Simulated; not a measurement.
Results of a calculation; reference values are marked as such.
Question: Ac II, 88 electrons, occupied as [Hg] 6p5.75 7s2 7p0.25 (fractional occupations, a model configuration). Code: a radial shooting solver on a logarithmic mesh with Libxc functionals. Model: scalar-relativistic Kohn-Sham, PBE, spin-polarised, spherical densities, finite nucleus; open shells are filled with parallel spins first (spin-orbit coupling, left out, can overturn this in heavy ions); Fermi nuclear charge, rms radius 5.6697 fm. Some entries of the table are withheld. Estimate them.

orbital,occ.,eigenvalue (eV),<r> (bohr)
1s up,1,-106998.2,0.01433
1s down,1,-106998.2,0.01433
2s up,1,-19762.31,0.06021
2s down,1,-19762.31,0.06021
2p up,3,-16607.37,0.05562
2p down,3,-16607.37,0.05562
3s up,1,-4934.930,0.1553
3s down,1,-4934.924,0.1553
3p up,3,-4050.833,0.1588
3p down,3,-4050.826,0.1588
3d up,5,-3241.881,0.1442
3d down,5,-3241.874,0.1442
4s up,1,-1232.645,0.3378
4s down,1,-1232.635,0.3378
4p up,3,-943.3071,0.3625
4p down,3,-943.2964,0.3625
4d up,5,-637.9585,0.3773
4d down,5,-637.9467,0.3773
4f up,7,-309.4584,0.3787
4f down,7,-309.4458,0.3787
5s up,1,-271.0741,0.7143
5s down,1,-271.0472,0.7143
5p up,3,-183.7607,0.8046
5p down,3,-183.7350,0.8045
5d up,5,-88.7354,0.9603
5d down,5,-88.6933,0.9599
6s up,1,-48.9277,1.592
6s down,1,-48.7477,1.591
6p up,3,-28.1957,1.944
6p down,2.75,-28.0000,1.945
7s up,1,-9.8282,(1)
7s down,1,-9.6643,(2)
7p up,0.25,-5.9725,4.999
7p down,0,-5.7916,4.997

Answer: 
(1) 7s up <r> (bohr): 3.878
(2) 7s down <r> (bohr): 3.873

Timing: the run behind this needed 0.35 s (wall time) on one thread of AMD EPYC 7R43. The host was shared with other jobs.
